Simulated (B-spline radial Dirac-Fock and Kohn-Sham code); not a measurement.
**How the binding energies of Am³⁴⁺ add up**

System: americium as Am³⁴⁺, [Kr] 4d10 4f14 5s1; nuclear rms radius 5.9048 fm (A = 243).

The run's input, task.json:

```json
{"items": [{
  "Z": 95,
  "q": 34,
  "cfg": [[1, 0, 2], [2, 0, 2], [2, 1, 6], [3, 0, 2], [3, 1, 6], [3, 2, 10], [4, 0, 2], [4, 1, 6], [4, 2, 10], [4, 3, 14], [5, 0, 1]],
  "A": 243,
  "rrms": 5.9048,
  "do": ["binding"]
}]}
```

Run with: `python xray_run.py task.json out`

Method: multi-electron Dirac-Fock with separately optimised hole states, Breit and Lamb-shift corrections added in first order. Computed with a radial finite-basis atomic code. Electron correlation is not included. Energies are counted from the vacuum level. Not every subshell is listed.

All terms are in eV, carry their sign (relaxation lowers the binding energy) and add up to the binding energy; ⟨r⟩ is the mean radius of the orbital in the initial state.

| subshell | −ε (Koopmans) | relaxation | Gaunt | retardation | QED | binding energy | ⟨r⟩ (bohr) |
| --- | --- | --- | --- | --- | --- | --- | --- |
| 1s | 126998.1 | -89.56 | -593.89 | 57.51 | -287.66 | 126084.5 | 0.013 |
| 2s | 25069.7 | -47.38 | -73.86 | 5.83 | -48.70 | 24905.6 | 0.054 |
| 2p1/2 | 24217.6 | -52.89 | -124.06 | 11.55 | -4.64 | 24047.6 | 0.043 |
| 2p3/2 | 19713.9 | -46.40 | -77.45 | 18.76 | -6.59 | 19602.2 | 0.054 |
| 3s | 7247.3 | -21.49 | -15.44 | 1.29 | -11.51 | 7200.1 | 0.140 |
| 3p1/2 | 6859.8 | -22.58 | -25.50 | 1.99 | -1.49 | 6812.3 | 0.131 |
| 3p3/2 | 5799.3 | -19.23 | -15.60 | 3.95 | -1.84 | 5766.6 | 0.150 |
| 3d3/2 | 5196.1 | -22.71 | -11.85 | 1.25 | 0.72 | 5163.5 | 0.129 |
| 3d5/2 | 4985.9 | -21.61 | -8.55 | 1.36 | 0.20 | 4957.3 | 0.135 |
| 4p1/2 | 2477.2 | -4.96 | -6.71 | 0.55 | -0.37 | 2465.7 | 0.299 |
| 4p3/2 | 2186.4 | -3.72 | -3.94 | 1.08 | -0.49 | 2179.3 | 0.332 |
| 4d3/2 | 1904.2 | -4.08 | -2.61 | 0.28 | 0.19 | 1898.0 | 0.326 |
| 4d5/2 | 1850.1 | -3.71 | -1.79 | 0.32 | 0.05 | 1845.0 | 0.336 |
| 4f5/2 | 1480.8 | -4.55 | -0.71 | 0.03 | 0.17 | 1475.8 | 0.317 |
| 4f7/2 | 1466.2 | -4.33 | -0.32 | 0.04 | 0.12 | 1461.7 | 0.322 |
| 5s | 1269.6 | -0.46 | -1.44 | 0.15 | -1.04 | 1266.8 | 0.575 |

For the deepest level, K (1s), the Breit terms make up -0.425 % of the binding energy, QED -0.228 % and orbital relaxation -0.071 %.

Spin-orbit splittings: 2p 4445.4 eV, 3p 1045.7 eV, 3d 206.2 eV, 4p 286.3 eV, 4d 53.00 eV, 4f 14.06 eV.

Going to the tabulated ground configuration of the next ion removes an electron from O1 (5s), computed at 1266.8 eV. NIST lists 1280 ± 60 eV as the ionisation energy of this species (theoretical), +13.18 eV from the computed value, within the stated uncertainty.
